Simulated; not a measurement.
Several starts with the same atoms were relaxed. Disiloxane, drawn as [SiH3]O[SiH3]. Multiplicity 1 throughout.

Each start was first relaxed at a cheaper level, as named. Atoms are numbered as in the pre-relaxed start A:

```xyz
9

Si     1.5392    -0.3221     0.0473
O     -0.0141    -0.1855    -0.4398
Si    -1.5414     0.2938    -0.1142
H      2.3142    -0.9622    -1.0428
H      2.1058     1.0210     0.3389
H      1.6210    -1.1580     1.2738
H     -2.0648    -0.4314     1.0732
H     -2.3859    -0.0107    -1.2944
H     -1.5740     1.7549     0.1580
```
Charge 0, spin multiplicity 1.

The numbers are results of frozen-core MP2/def2-TZVP, restricted, not measurements.

|  | start | first stationary point | final structure | point group; torsions Si1-O2-Si3-H7, H4-Si1-O2-Si3 (°) | ΔE (kcal/mol) |
|---|---|---|---|---|---|
| A | reference geometry (rough xTB geometry); pre-relaxed with PBE0/def2-TZVP | minimum | same bonds | Cs; -61, -180 | 0.0 |
| B | torsions set: Si1-O2-Si3-H7 = 180 deg, H4-Si1-O2-Si3 = 120 deg; pre-relaxed with PBE0/def2-TZVP | first-order saddle (Cs; mode on H; against the end: another conformation, H–Si–O–Si torsions 1/60/119/121/180° against 52/58/62/69/171/178°) | same bonds | C1; 178, 69 | 0.0 |
| C | flat 2D drawing taken as the geometry; pre-relaxed with PBE0/def2-TZVP | saddle of order 3 (C2v; mode on H; against the end: O–Si 1.70 against 1.64 Å; H–Si 1.50/1.53 against 1.47/1.48 Å; sorted bond angles differing by up to 68°) | same bonds | Cs; 161, -161 | 0.0 |

A symmetric start tends to keep its symmetry and may stop on a saddle point; such points were followed down their imaginary modes. ΔE is the electronic energy of the final structure above the lowest one found. The silyl groups turn almost freely (the lowest mode at the end of C is 22 cm⁻¹), so the final torsions and point groups show where each relaxation stopped at a force tolerance of 0.004 eV/Å and do not establish distinct conformers. Bonds are judged by distance (1.2 times the sum of covalent radii, 1.32 for bridging hydrogen, 1.5 where pieces are held stiffly; atoms across a flat four-ring of two O, N, S or halogen bridges, and doubly bridged s-block atoms, are not joined). A few starts can't show that the lowest structure is among them.
